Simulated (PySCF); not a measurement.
Cu(py)(OMe), C6H8CuNO (singlet state).
SMILES: `C[O][Cu]<-[n]1ccccc1`

The closed-shell ground state was solved at several levels (PySCF, density fitting, gas phase, non-relativistic). Isolated species at its PBE0-D3(BJ)/def2-SVP geometry, gas phase.

```
                         level  basis functions  HOMO (eV)  LUMO (eV)  gap (eV)  dipole (D)
PBE0/pcSseg-1 (pcSseg-2 on Cu)              249      -5.07      -2.07      3.00        8.73
    PBE/pcJ-1 (pcSseg-1 on Cu)              341      -3.90      -2.69      1.21        7.10
           CAM-B3LYP/def2-SVPD              261      -6.62      -1.09      5.53        9.43
 PBE/pcSseg-1 (pcSseg-2 on Cu)              249      -3.97      -2.72      1.25        7.06
```

(1) Estimate the row for B3LYP/pcSseg-1 (pcSseg-2 on Cu), a basis of 249 functions; the other rows only guide the guess.

(2) Over all these levels, which gives the widest orbital gap and which the narrowest?

(3) In the pcSseg-1 (pcSseg-2 on Cu) basis, how does the gap go with the fixed share of exact exchange?

(4) How far do the dipole and the HOMO energy spread over the levels?

## Answers

(1) HOMO -4.87 eV, LUMO -2.22 eV, gap 2.65 eV, dipole 8.55 D.

(2) CAM-B3LYP/def2-SVPD (range-separated hybrid) has the widest, 5.53 eV, and PBE/pcJ-1 (pcSseg-1 on Cu) (GGA) the narrowest, 1.21 eV. Functional and basis both differ between the two, so the spread mixes both effects.

(3) PBE (0 %) 1.25 eV; B3LYP (20 %) 2.65 eV; PBE0 (25 %) 3.00 eV. Each rise in the share widens the gap here.

(4) The dipole runs from 7.06 to 9.43 D (mean 8.17 D) and the HOMO from -6.62 to -3.90 eV.

Wall times with 17 atoms in the input: B3LYP/pcSseg-1 Cu:pcSseg-2 NMR shielding, 26 s; PBE0/pcSseg-1 Cu:pcSseg-2 NMR shielding, 38 s; PBE/pcSseg-1 Cu:pcSseg-2 NMR shielding, 40 s; PBE/pcJ-1 Cu:pcSseg-1 indirect spin-spin coupling, 43 s; TDDFT CAM-B3LYP/def2-SVPD, 61 s. They ran on 2 threads of Intel Xeon 6975P-C. This isn't a like-for-like benchmark. The hosts were shared, so the times are rough.
